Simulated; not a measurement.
The numbers below are computed, except where a source is named.
Cf+, 97 electrons, occupied as [Rn] 5f10 7s1. Code: a radial shooting solver on a logarithmic mesh with Libxc functionals. Model: scalar-relativistic Kohn-Sham, XLYP, spin-polarised, spherical densities, finite nucleus; open shells are filled with parallel spins first (spin-orbit coupling, left out, can overturn this in heavy ions); Fermi nuclear charge, rms radius 5.84 fm (estimated from 0.836 A^(1/3) + 0.57 fm).

Local quantities along the radius. ELF = 1/(1 + alpha^2) is the electron localisation function; alpha = (tau - tau_W)/tau_unif compares the Pauli kinetic energy density with that of the uniform gas (summed over spins). tau is taken from the large components.

```
   r/bohr * ELF (the largest magnitude, 0.999, reaches the edge; | marks zero)
 0.001328 |                                                      *
 0.001828 |                                                      *
 0.002518 |                                                      *
  0.00344 |                                                      *
 0.004737 |                                                     *
 0.006524 |                                                    *
 0.008984 |                                              *
  0.01227 |                              *
   0.0169 |                  *
  0.02328 |                         *
  0.03206 |                                      *
  0.04379 |                                      *
  0.06031 |                     *
  0.08305 |                        *
   0.1144 |                                      *
   0.1563 |                       *
   0.2152 |                       *
   0.2963 |                                      *
   0.4081 |                    *
   0.5575 |                         *
   0.7678 |                                *
    1.057 |                       *
    1.456 |                            *
    1.989 |                      *
    2.739 |        *
    3.772 |            *
    5.195 |                           *
    7.097 |                       *
    9.774 | *
```

On this mesh the ELF has minima near r = 0.017, 0.071, 0.18, 0.48, 1.1, 3.2 bohr, which separate the shells, and maxima near 0.038 (0.75), 0.11 (0.70), 0.30 (0.71), 0.65 (0.63), 1.5 (0.52), 6.1 (0.53).

Self-consistent cycle (total energy in hartree, residual of the potential): 1: -32905.46495, 2e+01; 2: -32916.04694, 9e+00; 3: -32916.23709, 2e+00; 4: -32915.58340, 4e-01; 5: -32915.62263, 3e-01; 6: -32915.64074, 3e-02; 7: -32915.64262, 1e-02; 8: -32915.64265, 8e-04; 9: -32915.64266, 2e-04; 10: -32915.64266, 6e-05; 11: -32915.64266, 1e-05; 12: -32915.64266, 2e-06; 13: -32915.64266, 8e-08; 14: -32915.64266, 3e-08; 15: -32915.64266, 1e-08.

Run time: the calculation behind this needed 0.5 s of wall time on one thread of Arm Neoverse N1. The host was shared with other jobs.
